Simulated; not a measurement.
Delta-SCF ionisation energy (eV) across the periodic table, neutral atoms in their NIST ground configurations, period by period with the f blocks last; some elements are not shown. Method: scalar-relativistic Kohn-Sham, PBE, spin-polarised, spherical densities, finite nucleus; open shells are filled with parallel spins first (spin-orbit coupling, left out, can overturn this in heavy ions); Fermi nuclear charge, rms radius of each element as measured or else 0.836 A^(1/3) + 0.57 fm; computed with a radial shooting solver on a logarithmic mesh with Libxc functionals.

He 24.468
Li 5.591  Be 8.998  B 8.486  C 11.672  N 14.904  O 13.671  F 17.834  Ne 21.969
Mg 7.623  Al 5.954  Si 8.264  P 10.538  S 10.230  Cl 13.047  Ar 15.795
K 4.467  Ca 6.092  Sc 6.461  Ti 6.705  V 5.966  Cr 7.396  Mn 7.236  Fe 7.836  Co 7.733  Ni 7.076  Cu 8.382  Zn 9.596  Ga 5.873  Ge 7.944  As 9.900  Se 9.517  Br 11.850  Kr 14.071
Rb 4.290  Sr 5.699  Zr 6.438  Nb 7.163  Mo 7.457  Tc 6.866  Ru 7.778  Rh 7.852  Pd 8.949  Ag 7.946  Cd 9.045  In 5.523  Sn 7.309  Sb 8.968  Te 8.646  I 10.553  Xe 12.359
Cs 3.982  Ba 5.205  Lu 5.379  Hf 6.871  Ta 7.374  W 7.530  Re 7.657  Os 8.403  Ir 9.027  Pt 9.508  Au 9.580  Hg 10.474  Tl 5.319  Pb 6.988  Bi 8.533  Po 8.219  At 9.950  Rn 11.588
Fr 4.150  Ra 5.290  Lr 4.009  Rf 5.936  Db 7.173  Sg 8.352  Bh 9.492  Hs 7.953
La 5.583  Ce 5.714  Pr 5.420  Nd 5.466  Pm 5.513  Sm 5.561  Eu 5.608  Gd 5.994  Tb 5.864  Dy 5.967  Ho 6.063  Er 6.156  Tm 6.247  Yb 6.336
Ac 5.238  Th 6.530  Pa 5.658  U 5.726  Np 6.112  Pu 5.777  Am 5.818  Cm 5.666  Bk 6.139  Cf 6.262  Es 6.374  Fm 6.479  Md 6.580  No 6.679

Open shells are spherical and high-spin; term and fine-structure splittings are not resolved. Spin-orbit splitting is averaged out at the scalar-relativistic level.

Time and hardware: 210 timed runs behind this took 0.05 to 5.2 s of wall time each (median 0.32 s), on one thread (processor not recorded).
